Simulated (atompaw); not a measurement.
# curium (Cm): PAW (atompaw) pseudisation with PBE, scalar-relativistic reference atom.

The input file (atompaw 4.2.0.5):

```
Cm 96
GGA-PBE scalarrelativistic loggrid 2001 logderivrange -7 5 301
7 7 6 5 0 0
7 0 1
7 1 0
6 2 1
5 3 7
0 0 0
c
c
c
c
c
v
v
c
c
c
c
v
v
c
c
c
v
c
v
3
3.00 2.65 3.00 2.45
n
n
y
-0.1
n
y
-0.65
n
custom rrkj gramschmidtortho sinc
bessel
1.70
1.95
2.75
3.00
3.00
3.00
1.00
1.00
PWSCFOUT
UPFDX 0.0125d0 UPFXMIN -7.d0 UPFZMESH 96.d0
END
```

Command:

```bash
atompaw < Cm.input > Cm.log
```

Output (summary file):

```
Completed calculations for Cm (AE)

 Exchange-correlation type: GGA, Perdew-Burke-Ernzerhof

 Radial integration grid is logarithmic
 r0 =   7.2470609E-05 h =   6.9571785E-03   n =      2001 rmax =   8.0000000E+01

 Scalar relativistic calculation

 AEatom converged in  41 iterations
   nz     =  96.00
   delta  =       1.611994507629E-14

 All Electron Orbital energies:
  n  l      occupancy      energy
  1  0      2.0000000E+00 -9.4807648E+03
  2  0      2.0000000E+00 -1.8026649E+03
  3  0      2.0000000E+00 -4.6190998E+02
  4  0      2.0000000E+00 -1.2118200E+02
  5  0      2.0000000E+00 -2.7983974E+01
  6  0      2.0000000E+00 -4.5927382E+00
  7  0      1.0000000E+00 -7.2667688E-01
  2  1      6.0000000E+00 -1.4722456E+03
  3  1      6.0000000E+00 -3.7120646E+02
  4  1      6.0000000E+00 -9.1635357E+01
  5  1      6.0000000E+00 -1.8662099E+01
  6  1      6.0000000E+00 -2.3797216E+00
  7  1      0.0000000E+00 -4.0267993E-01
  3  2      1.0000000E+01 -2.9813693E+02
  4  2      1.0000000E+01 -6.3844598E+01
  5  2      1.0000000E+01 -9.3682784E+00
  6  2      1.0000000E+00 -5.7553396E-01
  4  3      1.4000000E+01 -3.5039007E+01
  5  3      7.0000000E+00 -9.7120346E-01

 Total energy
   Total                    :   -62450.80184098225436

 ---
 Completed calculations for Cm (SC)

 Exchange-correlation type: GGA, Perdew-Burke-Ernzerhof

 Radial integration grid is logarithmic
 r0 =   7.2470609E-05 h =   6.9571785E-03   n =      2001 rmax =   8.0000000E+01

 Scalar relativistic calculation

 SCatom converged in   5 iterations
   nz     =  96.00
   delta  =       1.432368491254E-14

 Valence Electron Orbital energies:
  n  l      occupancy      energy
   6  0      2.0000000E+00 -4.5927382E+00
   7  0      1.0000000E+00 -7.2667688E-01
   6  1      6.0000000E+00 -2.3797216E+00
   7  1      0.0000000E+00 -4.0267993E-01
   6  2      1.0000000E+00 -5.7553396E-01
   5  3      7.0000000E+00 -9.7120346E-01

 Total energy
   Total                    :   -62450.80184099019243
   Valence                  :    -1180.59741449207831

 PAW parameters:
       lmax =            3
         rc =    3.0197452301138257
        irc =         1530
   rc_shape =    2.6642965184916534
    rc_vloc =    3.0197452301138257
    rc_core =    2.4508907791882248
   Vloc: truncated form - Vps(r)=A.sin(qr)/r for r<rc
   Projector type: RRKJ pseudization + Gram-Schmidt ortho.
   Sinc^2 compensation charge shape zeroed at   2.6643E+00

 Number of basis functions     8
 No.   n  nodes  l      Energy         Cp coeff         Occ
  1    6    5    0   -0.4592738E+01  0.1000000E+01  0.2000000E+01
  2    7    6    0   -0.7266769E+00  0.3878026E+00  0.1000000E+01
  3    6    4    1   -0.2379722E+01  0.1000000E+01  0.6000000E+01
  4    7    5    1   -0.4026799E+00  0.5146300E+00  0.0000000E+00
  5    6    3    2   -0.5755340E+00  0.1000000E+01  0.1000000E+01
  6  999    4    2   -0.1000000E+00  0.3630886E-02  0.0000000E+00
  7    5    1    3   -0.9712035E+00  0.1000000E+01  0.7000000E+01
  8  999    2    3   -0.6500000E+00  0.5919804E-02  0.0000000E+00

 Eigenvalues of overlap operator (in the basis of projectors):
    1        7.72783418E-02
    2        1.30848426E-01
    3        1.75722697E-01
    4        2.01572603E-01
    5        1.99677497E+00
    6        2.49985045E+00
    7        3.39697888E+00
    8        4.92950462E+00

 Orbital leakage outside PAW augmentation regions
   orb  is_core?  %out_of_sphere
   1 0    T           0.00
   2 0    T           0.00
   3 0    T          -0.00
   4 0    T          -0.00
   5 0    T           0.00
   6 0    F           0.20
   7 0    F          65.29
   2 1    T           0.00
   3 1    T           0.00
   4 1    T           0.00
   5 1    T           0.00
   6 1    F           2.39
   7 1    F          90.27
   3 2    T          -0.00
   4 2    T           0.00
   5 2    T           0.00
   6 2    F          36.47
   4 3    T           0.00
   5 3    F           1.34

 Summary of PAW energies
   Total valence energy     :  -1180.59740942036979
   Smooth energy            :    135.18366594412126
   One center               :  -1315.78107536449102
   Smooth kinetic           :    124.05509584531740
   Vloc energy              :     30.28216927602692
   Smooth exch-corr         :    -22.43829416006300
   One-center xc            :   -997.23896491428548
```

The run took about 12 s on one core of a shared server CPU.
